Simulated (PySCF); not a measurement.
**³³S chemical shifts**

PySCF 2.14 calculation with σ from GIAO-PBE0/pcSseg-1 and structure optimised with GFN2-xTB; rapidly exchanging positions averaged, no relativistic terms, in vacuum, one conformer.

Shieldings were converted by a linear fit to measured shifts: ³³S (scatter 33.3 ppm rms vs sulfate, solution or neat liquid). Occasional misses reach two or three times the rms, and more in compound classes unlike the fitted ones.

Question: Give the ³³S shifts of `CC/C=P/c1ccsc1`, `O=C[C@@H](F)[C@H]1C=CSSC1`.

Answer: 
```tsv
compound	environment	δ (ppm)
CC/C=P/c1ccsc1	aromatic ring sulfur	-82
[O:1]=[CH:2][C@@H:3]([F:4])[C@H:5]1[CH:6]=[CH:7][S:8][S:9][CH2:10]1	S8: disulfide sulfur	-270
[O:1]=[CH:2][C@@H:3]([F:4])[C@H:5]1[CH:6]=[CH:7][S:8][S:9][CH2:10]1	S9: disulfide sulfur	-293
```

Question: Match the shifts 117, -66, -153, -254 ppm to `C=C(C)Pc1cccs1`, `O=CC1=CCCS1`, `COc1cccs1`, `C#CCC(=S)OC`.

Answer: 117: C#CCC(=S)OC (thione sulfur); -66: C=C(C)Pc1cccs1 (aromatic ring sulfur); -153: COc1cccs1 (aromatic ring sulfur); -254: O=CC1=CCCS1 (sulfide sulfur).

Time and hardware: 6 timed runs behind this (PBE0/pcSseg-1 NMR shielding; inputs of 13 to 18 atoms) needed 13 s to 3.2 min of wall time each (median 39 s), on one thread of Arm Neoverse V2 or Intel Xeon at 2.5 GHz (where recorded). Some hosts were shared with other jobs.
